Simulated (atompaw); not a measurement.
PBE PAW (atompaw) dataset for protactinium, scalar-relativistic all-electron reference.

```
Element                 : protactinium
Generator               : atompaw 4.2.0.5
Type                    : PAW
Functional              : PBE
Relativity              : scalar-relativistic
Frozen core             : [Xe] 4f14 5d10 6s2
Valence charge          : 11
Reference configuration : 5f2 6p6 6d1 7s0.5 7p0 (charge +1.5)
Partial waves           : 7s (bound): rc 3.00 bohr; 7s channel at 0.15 Ry: rc 3.00 bohr; 6p (bound): rc 2.50 bohr; 7p (bound, empty): rc 3.00 bohr; 6d (bound): rc 3.00 bohr; 6d channel at -0.15 Ry: rc 3.00 bohr; 5f (bound): rc 1.25 bohr; 5f channel at 0.05 Ry: rc 3.00 bohr
Local potential         : bessel scheme, radius 2.70 bohr
Core correction         : smooth core density matched at 1.80 bohr
Augmentation charge     : sinc compensation charge, radius 2.85 bohr; PAW radius 3.00 bohr; waves and projectors: custom rrkj vanderbiltortho
```

All-electron outer shells of the reference configuration (PBE, scalar-relativistic, ld1.x):

```csv
shell,level (eV),outermost node (bohr),outermost maximum (bohr)
5d,-102.39,0.43,0.82
6s,-54.98,0.80,1.39
6p,-31.68,0.91,1.65
7s,-11.81,1.78,3.33
5f,-11.56,0.45,1.11
6d,-10.82,1.10,2.37
7p,-7.58,2.22,4.32
```

**Question.** Estimate the cutoffs (Ry, on a coarse ladder) from which the occupation-weighted sum of valence levels, in a spherical-Bessel basis at the reference potential, stays within 10 and 1 mRy of its value at 400 Ry.

**Answer.** 80 Ry and 140 Ry.

**Question.** What does a ghost test show?

**Answer.** Ghost state, extra bound levels that the all-electron valence spectrum of the same l lacks: s at -32.9 eV. A true bound ghost makes a file unfit for plane-wave use.

**Question.** Is the overlap operator S = 1 + Σ q|β⟩⟨β| positive definite (Bessel basis up to 400 Ry)?

**Answer.** Yes: its lowest eigenvalue is 0.10 (p channel).

**Question.** Which valence shell sets the plane-wave cutoff?

**Answer.** 5f: its level needs 110 Ry to come within 1 mRy, against 12 Ry for 6p.

Run time: the atompaw run behind this took 15 s of wall time on one thread (processor not recorded).
